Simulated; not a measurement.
Problem. Db4+, 101 electrons, occupied as [Rn] 5f14 6d1 (the NIST ground configuration). Method: Dirac Kohn-Sham, PBE, spin-unpolarised, spherical densities, finite nucleus; open shells fill j = l - 1/2 first; Fermi nuclear charge, rms radius 5.96 fm (estimated from 0.836 A^(1/3) + 0.57 fm); computed with a radial shooting solver on a logarithmic mesh with Libxc functionals. Some entries of the table are withheld. Estimate them.

orbital  occ.  eigenvalue (eV)  <r> (bohr)  <1/r> (bohr^-1)
1s1/2       2        -161114.8     0.01106            159.1
2s1/2       2        -31775.20     0.04547            41.68
2p1/2       2        -30854.72     0.03592            41.91
2p3/2       4        -23283.23     0.04810            26.61
3s1/2       2              (1)      0.1195            14.85
3p1/2       2        -7938.301      0.1111            14.82
3p3/2       4        -6134.927      0.1328            10.75
3d3/2       4        -5447.362         (2)            10.65
3d5/2       6        -5115.441         (3)            9.961
4s1/2       2        -2324.681      0.2570            6.357
4p1/2       2              (4)      0.2531              (5)
4p3/2       4              (6)      0.2937              (7)
4d3/2       4        -1287.933      0.2861            4.703
4d5/2       6        -1202.025      0.2974            4.459
4f5/2       6        -770.5466      0.2781            4.233
4f7/2       8        -746.0142      0.2834            4.142
5s1/2       2        -586.5045      0.5163            2.910
5p1/2       2        -497.0649      0.5285            2.802
5p3/2       4        -361.9492      0.6119            2.263
5d3/2       4        -231.3887      0.6598              (8)
5d5/2       6        -211.7020      0.6872              (9)
6s1/2       2        -122.4482       1.110            1.232
6p1/2       2         -93.8435       1.210            1.115
6p3/2       4         -70.5009       1.450           0.8920
5f5/2       6         -64.2911        (10)            1.491
5f7/2       8         -60.9339        (11)            1.449
6d3/2       1         -38.9938       1.912           0.6613
6d5/2       0         -37.1174       2.002           0.6280

Solution. 
(1) 3s1/2 eigenvalue (eV): -8376.847
(2) 3d3/2 <r> (bohr): 0.1136
(3) 3d5/2 <r> (bohr): 0.1197
(4) 4p1/2 eigenvalue (eV): -2115.680
(5) 4p1/2 <1/r> (bohr^-1): 6.262
(6) 4p3/2 eigenvalue (eV): -1615.563
(7) 4p3/2 <1/r> (bohr^-1): 4.873
(8) 5d3/2 <1/r> (bohr^-1): 2.048
(9) 5d5/2 <1/r> (bohr^-1): 1.948
(10) 5f5/2 <r> (bohr): 0.8819
(11) 5f7/2 <r> (bohr): 0.9065

Cost: the run behind this took 0.23 s on one thread (processor not recorded).
